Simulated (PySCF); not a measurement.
H₂Al₂Cl₄O₂, singlet, geometry from GFN2-xTB (such geometries of metal compounds can be far from the true shape); MN12L/STO-3G (PySCF).

PySCF was given this input:
```python
from pyscf import gto, scf, dft

mol = gto.Mole()
mol.atom = '''
    Al    1.395545    0.132348   -0.005911
    Al   -1.395545   -0.132348    0.005911
    O    -0.113885    1.200086   -0.017353
    H    -0.204294    2.152785   -0.031129
    Cl    2.323161    0.246422    1.795286
    Cl    2.312911    0.193246   -1.814924
    O     0.113885   -1.200086    0.017353
    H     0.204294   -2.152785    0.031129
    Cl   -2.312911   -0.193246    1.814924
    Cl   -2.323161   -0.246422   -1.795286
'''
mol.basis = 'sto-3g'
mol.charge = 0
mol.spin = 0
mol.verbose = 4
mol.build()

mf = dft.RKS(mol)
mf.xc = 'mn12l'
mf.kernel()
mf.analyze()
```

The log (banner, timings and long lists left out):

```
PySCF version 2.14.0

[INPUT] verbose = 4
[INPUT] num. atoms = 10
[INPUT] num. electrons = 112
[INPUT] charge = 0
[INPUT] spin (= nelec alpha-beta = 2S) = 0
[INPUT] symmetry False subgroup None
[INPUT] Mole.unit = angstrom
[INPUT] Symbol           X                Y                Z      unit          X                Y                Z       unit  Magmom
[INPUT]  1 Al     1.395545000000   0.132348000000  -0.005911000000 AA    2.637197844506   0.250101473134  -0.011170171122 Bohr   0.0
[INPUT]  2 Al    -1.395545000000  -0.132348000000   0.005911000000 AA   -2.637197844506  -0.250101473134   0.011170171122 Bohr   0.0
[INPUT]  3 O     -0.113885000000   1.200086000000  -0.017353000000 AA   -0.215211459696   2.267833865925  -0.032792417440 Bohr   0.0
[INPUT]  4 H     -0.204294000000   2.152785000000  -0.031129000000 AA   -0.386059708892   4.068174055072  -0.058825284532 Bohr   0.0
[INPUT]  5 Cl     2.323161000000   0.246422000000   1.795286000000 AA    4.390138033271   0.465670091068   3.392598855266 Bohr   0.0
[INPUT]  6 Cl     2.312911000000   0.193246000000  -1.814924000000 AA    4.370768340494   0.365182014668  -3.429709296900 Bohr   0.0
[INPUT]  7 O      0.113885000000  -1.200086000000   0.017353000000 AA    0.215211459696  -2.267833865925   0.032792417440 Bohr   0.0
[INPUT]  8 H      0.204294000000  -2.152785000000   0.031129000000 AA    0.386059708892  -4.068174055072   0.058825284532 Bohr   0.0
[INPUT]  9 Cl    -2.312911000000  -0.193246000000   1.814924000000 AA   -4.370768340494  -0.365182014668   3.429709296900 Bohr   0.0
[INPUT] 10 Cl    -2.323161000000  -0.246422000000  -1.795286000000 AA   -4.390138033271  -0.465670091068  -3.392598855266 Bohr   0.0

nuclear repulsion = 933.416630637265
number of shells = 38
number of NR pGTOs = 198
number of NR cGTOs = 66
basis = sto-3g
ecp = {}

******** <class 'pyscf.dft.rks.RKS'> ********
method = RKS
initial guess = minao
damping factor = 0
level_shift factor = 0
DIIS = <class 'pyscf.scf.diis.CDIIS'>
diis_start_cycle = 1
diis_space = 8
diis_damp = 0
SCF conv_tol = 1e-09
SCF conv_tol_grad = None
SCF max_cycles = 50
direct_scf = True
direct_scf_tol = 1e-13
XC library pyscf.dft.libxc version 7.1.2
    S. Lehtola, C. Steigemann, M. J. T. Oliveira, and M. A. L. Marques,  SoftwareX 7, 1–5 (2018)
XC functionals = mn12l
    R. Peverati and D. G. Truhlar,  Phys. Chem. Chem. Phys. 14, 13171 (2012)
    R. Peverati and D. G. Truhlar,  Phys. Chem. Chem. Phys. 14, 13171 (2012)
radial grids:
    Treutler-Ahlrichs [JCP 102, 346 (1995); DOI:10.1063/1.469408] (M4) radial grids

becke partition: Becke, JCP 88, 2547 (1988); DOI:10.1063/1.454033
pruning grids: <function nwchem_prune>
grids dens level: 3
symmetrized grids: False
atomic radii adjust function: <function treutler_atomic_radii_adjust>
small_rho_cutoff = 0
Set gradient conv threshold to 3.16228e-05
Initial guess from minao.
tot grids = 161664
init E= -2445.8386919551
  HOMO = -0.50854778515953  LUMO = -0.0666371145783629  gap/eV = 12.02500
cycle= 1 E= -2446.14350814985  delta_E= -0.305  |g|= 0.91  |ddm|= 3.94
  HOMO = -0.0901722721459074  LUMO = 0.123505428136102  gap/eV = 5.81447
cycle= 2 E= -2446.18961951581  delta_E= -0.0461  |g|= 0.884  |ddm|= 2.51
  HOMO = -0.201545399752391  LUMO = 0.127869262947649  gap/eV = 8.96383
cycle= 3 E= -2446.41553566595  delta_E= -0.226  |g|= 0.0744  |ddm|= 1.24
  HOMO = -0.207957844412951  LUMO = 0.138493018043384  gap/eV = 9.42741
cycle= 4 E= -2446.41748349717  delta_E= -0.00195  |g|= 0.0233  |ddm|= 0.185
  HOMO = -0.20897678353561  LUMO = 0.134554695302828  gap/eV = 9.34797
cycle= 5 E= -2446.41769197256  delta_E= -0.000208  |g|= 0.00112  |ddm|= 0.0426
  HOMO = -0.208887255617133  LUMO = 0.134533604903447  gap/eV = 9.34496
cycle= 6 E= -2446.41769245557  delta_E= -4.83e-07  |g|= 8.2e-05  |ddm|= 0.00214
  HOMO = -0.208895582480603  LUMO = 0.134537637517798  gap/eV = 9.34529
cycle= 7 E= -2446.4176924589  delta_E= -3.33e-09  |g|= 5.44e-06  |ddm|= 0.000199
  HOMO = -0.208895524118644  LUMO = 0.134537479694708  gap/eV = 9.34529
cycle= 8 E= -2446.4176924589  delta_E= -1.36e-12  |g|= 2.5e-07  |ddm|= 8.65e-06
  HOMO = -0.20889553335512  LUMO = 0.134537548112716  gap/eV = 9.34529
Extra cycle  E= -2446.4176924589  delta_E= -5.91e-12  |g|= 2.3e-07  |ddm|= 9.19e-07
converged SCF energy = -2446.4176924589
**** SCF Summaries ****
Total Energy =                       -2446.417692458902366
Nuclear Repulsion Energy =             933.416630637265484
One-electron Energy =                -5259.239189896334210
Two-electron Energy =                 1879.404866800166474
Two-electron Coulomb Energy =         2044.601149509231391
DFT Exchange-Correlation Energy =     -165.196282709064803
HOMO-LUMO gap [eV] =                     9.345290151859384
**** MO energy ****
MO #1   energy= -101.316618930063  occ= 2
MO #2   energy= -101.316618324035  occ= 2
MO #3   energy= -101.316611532065  occ= 2
MO #4   energy= -101.316611024324  occ= 2
MO #5   energy= -56.2605119243362  occ= 2
MO #6   energy= -56.2604212154377  occ= 2
MO #7   energy= -19.1936060214952  occ= 2
MO #8   energy= -19.1930987316205  occ= 2
MO #9   energy= -8.95724246431179  occ= 2
MO #10  energy= -8.95723425229806  occ= 2
MO #11  energy= -8.95722841449821  occ= 2
MO #12  energy= -8.9571795854104   occ= 2
MO #13  energy= -6.74752063689275  occ= 2
MO #14  energy= -6.74751157246199  occ= 2
MO #15  energy= -6.7475020435542   occ= 2
MO #16  energy= -6.74744304285084  occ= 2
MO #17  energy= -6.73687204152815  occ= 2
MO #18  energy= -6.73686893523394  occ= 2
MO #19  energy= -6.73661064403921  occ= 2
MO #20  energy= -6.73661053272958  occ= 2
MO #21  energy= -6.73652504111803  occ= 2
MO #22  energy= -6.73649671911999  occ= 2
MO #23  energy= -6.73645584864132  occ= 2
MO #24  energy= -6.73645540578887  occ= 2
MO #25  energy= -4.03352519282457  occ= 2
MO #26  energy= -4.03262942994066  occ= 2
MO #27  energy= -2.51346878842143  occ= 2
MO #28  energy= -2.5125275103009   occ= 2
MO #29  energy= -2.5121317519712   occ= 2
MO #30  energy= -2.51065962850432  occ= 2
MO #31  energy= -2.51016778146175  occ= 2
MO #32  energy= -2.51002542389527  occ= 2
MO #33  energy= -1.01815599571094  occ= 2
MO #34  energy= -0.995858220252861 occ= 2
MO #35  energy= -0.733446138904487 occ= 2
MO #36  energy= -0.732236853197056 occ= 2
MO #37  energy= -0.717990243214203 occ= 2
MO #38  energy= -0.717074291713908 occ= 2
MO #39  energy= -0.53778288165361  occ= 2
MO #40  energy= -0.435511921891619 occ= 2
MO #41  energy= -0.391454137291566 occ= 2
MO #42  energy= -0.33515039367995  occ= 2
MO #43  energy= -0.322613705149349 occ= 2
MO #44  energy= -0.31140931028496  occ= 2
MO #45  energy= -0.287058854289901 occ= 2
MO #46  energy= -0.282603717279752 occ= 2
MO #47  energy= -0.235498692790349 occ= 2
MO #48  energy= -0.235450275511119 occ= 2
MO #49  energy= -0.231910514706279 occ= 2
MO #50  energy= -0.224492741277713 occ= 2
MO #51  energy= -0.217917238343335 occ= 2
MO #52  energy= -0.217108272154726 occ= 2
MO #53  energy= -0.215686214705469 occ= 2
MO #54  energy= -0.212007720933387 occ= 2
MO #55  energy= -0.211681720494945 occ= 2
MO #56  energy= -0.20889553335512  occ= 2
MO #57  energy= 0.134537548112716  occ= 0
MO #58  energy= 0.19136252816165   occ= 0
MO #59  energy= 0.199900399561208  occ= 0
MO #60  energy= 0.244724902728472  occ= 0
MO #61  energy= 0.293704792596036  occ= 0
MO #62  energy= 0.372957742452083  occ= 0
MO #63  energy= 0.395582116471985  occ= 0
MO #64  energy= 0.410277018275119  occ= 0
 ** Mulliken pop on meta-lowdin orthogonal AOs  **
 ** Mulliken pop  **
 ** Mulliken atomic charges  **
charge of    0Al =      0.83027
charge of    1Al =      0.83027
charge of    2O =     -0.32955
charge of    3H =      0.20192
charge of    4Cl =     -0.35132
charge of    5Cl =     -0.35131
charge of    6O =     -0.32955
charge of    7H =      0.20192
charge of    8Cl =     -0.35131
charge of    9Cl =     -0.35132
Dipole moment(X, Y, Z, Debye):  0.00000,  0.00000, -0.00000
```
